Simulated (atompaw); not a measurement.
Np: one change to a PAW (atompaw) potential, before and after

atompaw 4.2.0.5 input, output lines left out:

```
Np 93
GGA-PBE scalarrelativistic loggrid 2001 logderivrange -2 5 176
7 7 6 5 0 0
7 1 0
6 2 0
5 3 5
0 0 0
c
c
c
c
c
c
v
c
c
c
c
c
v
c
c
c
v
c
v
3
3.00 2.25 2.50 2.50
y
2.15
n
y
3.55
n
y
2.55
n
y
1
n
custom rrkj gramschmidtortho besselshape
bessel
3.00
3.00
3.00
3.00
3.00
3.00
3.00
1.40
```

Change: augmentation besselshape compensation charge, radius 2.25 bohr; PAW radius 3.00 bohr; waves and projectors: custom polynom2 7 10 vanderbiltortho.

Cutoffs: the cutoffs (Ry, on a coarse ladder) from which the occupation-weighted sum of valence levels, in a spherical-Bessel basis at the reference potential, stays within 10 and 1 mRy of its value at 400 Ry; they do not see the model core or the augmentation charge, which bear on the density cutoff.

Question: What does the change do?

Answer: The potential gets harder (15 Ry and 18 Ry → 21 Ry and 45 Ry); the bound ghosts move from p, s to p; the range in which the s phases agree narrows (upper end 3.9 → 1.1); the range in which the p phases agree narrows (upper end at the end of the scan → 0.6).

| quantity | base | changed |
| --- | --- | --- |
| cutoff, loose | 15 Ry | 21 Ry |
| cutoff, tight | 18 Ry | 45 Ry |
| loose cutoff by channel (10 mRy a level) | s 6 Ry, f 12 Ry | s 6 Ry, f 8 Ry |
| bound ghosts | p, s | p |
| s: phases at 3.02 bohr within 0.05 rad from the reference energy up to (Ry; the scan ends near 5) | 3.9 | 1.1 |
| p: phases at 3.02 bohr within 0.05 rad from the reference energy up to (Ry; the scan ends near 5) | to the end of the scan | 0.6 |
| d: phases at 3.02 bohr within 0.05 rad from the reference energy up to (Ry; the scan ends near 5) | 3.2 | 3.5 |
| f: phases at 3.02 bohr within 0.05 rad from the reference energy up to (Ry; the scan ends near 5) | 4.6 | 1.6 |
| lowest overlap eigenvalue by channel | s 0.67, p 0.08, d 0.37, f 0.42 | s 0.33, p 0.60, d 0.83, f 0.99 |

 A true bound ghost makes a file unfit for plane-wave use even where its test errors are small: the radial tests pick states by their node count and pass the ghost by. The cutoffs see the waves, projectors and local potential, not the compensation charge or the core.

Timing: of two timed runs behind this, the shorter took 45 s of wall time and the longer 46 s, on one thread (processor not recorded).
